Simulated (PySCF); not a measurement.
Molecule: `CN(C)/C=C/C=O`, C5H9NO.

Geometry:
| atom | x (Å) | y (Å) | z (Å) |
| --- | --- | --- | --- |
| C1 | -1.053 | 1.168 | -0.108 |
| N2 | -0.487 | -0.156 | -0.110 |
| C3 | -1.388 | -1.280 | -0.082 |
| C4 | 0.837 | -0.322 | 0.061 |
| C5 | 1.791 | 0.641 | 0.216 |
| C6 | 3.177 | 0.226 | 0.354 |
| O7 | 3.578 | -0.922 | 0.338 |
| H8 | -1.019 | 1.630 | 0.895 |
| H9 | -0.501 | 1.822 | -0.802 |
| H10 | -2.100 | 1.123 | -0.436 |
| H11 | -2.100 | -1.234 | -0.923 |
| H12 | -0.816 | -2.213 | -0.169 |
| H13 | -1.969 | -1.321 | 0.857 |
| H14 | 1.190 | -1.360 | 0.067 |
| H15 | 1.559 | 1.707 | 0.252 |
| H16 | 3.902 | 1.070 | 0.488 |

Geometry PBE0-D3(BJ)/def2-SVP throughout; GIAO in PySCF, gas phase, one conformer, non-relativistic; equivalent atoms averaged; functional PBE0.

For orientation, pcSseg-0 gives these shifts δ (against TMS, NH3, H2O at the same level): C6 197.0, C5 108.5, C1/C3 43.6, N2 83.5, O7 635.5, H16 9.86, H14 7.45, H15 4.86, H8/H9/H10/H11/H12/H13 3.07 ppm.

A run gave: C6 171.8, C5 92.9, C1/C3 38.9, N2 72.9, O7 495.2, H16 9.09, H14 7.32, H15 4.53, H8/H9/H10/H11/H12/H13 2.74 ppm (shifts δ (against TMS, NH3, H2O at the same level)).

Question: Which basis set was used in that run?
A. 6-31G*
B. def2-TZVP
C. STO-3G
D. cc-pVDZ

Answer: A. O7 tells them apart best: 6-31G* gives 495.2, def2-TZVP gives 539.0, STO-3G gives 569.9, cc-pVDZ gives 531.7 ppm.

Wall times with 16 atoms in the input: PBE0/STO-3G NMR shielding, 6.2 s; PBE0/pcSseg-0 NMR shielding, 12 s; PBE0/6-31G* NMR shielding, 18 s; PBE0/cc-pVDZ NMR shielding, 19 s; PBE0/def2-TZVP NMR shielding, 58 s. They ran on one thread (processor not recorded). Each time covers all that its run computed.
